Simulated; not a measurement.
The same ligand exchange along the group Mg, Zn, Cd.

Program: an electronic-structure code. Geometries: PBE0-D4/def2-TZVP. ΔE: electronic, gas phase. CCSD(T)/CBS adds triple-zeta CCSD(T) − MP2 to the extrapolated MP2 energy (def2 sets, frozen cores). This one scheme is used for every species. Functionals use def2-TZVPP. Elements past krypton have def2 core potentials. For Cd, Mg outer-core shells are correlated without core-valence functions, which leaves a few kJ/mol of doubt a bond. Scalar relativity is left out up to krypton. Each species was taken in one conformer, which may not be the lowest.

| reaction | PBE0-D4 (kcal/mol) | HF/CBS(def2) (kcal/mol) | PBE-D4 (kcal/mol) | CCSD(T)/CBS(def2) (kcal/mol) |
| --- | --- | --- | --- | --- |
| `[SiH3][O][Mg][SH]` + silanol → `[SiH3][O][Mg][O][SiH3]` + H₂S | -3.0 | -6.0 | -2.8 | -6.5 |
| `[SiH3][O][Zn][SH]` + silanol → `[SiH3][O][Zn][O][SiH3]` + H₂S | 11.6 | 8.2 | 11.5 | 9.3 |
| `[SiH3][O][Cd][SH]` + silanol → `[SiH3][O][Cd][O][SiH3]` + H₂S | 18.3 | 16.6 | 17.3 | 16.8 |

Largest T1 diagnostic: 0.015, for `[SiH3][O][Zn][O][SiH3]`.

Wall-clock times of runs on species here: PBE0-D4/def2-TZVP vibrational analysis (8 runs), 2.9 s to 2.7 min each. They ran on 2 to 4 threads of various AMD EPYC, Arm Neoverse and Intel Xeon processors (where recorded), plus one NVIDIA H100 GPU for 2 of the runs. Some shared hosts and GPUs; development build.
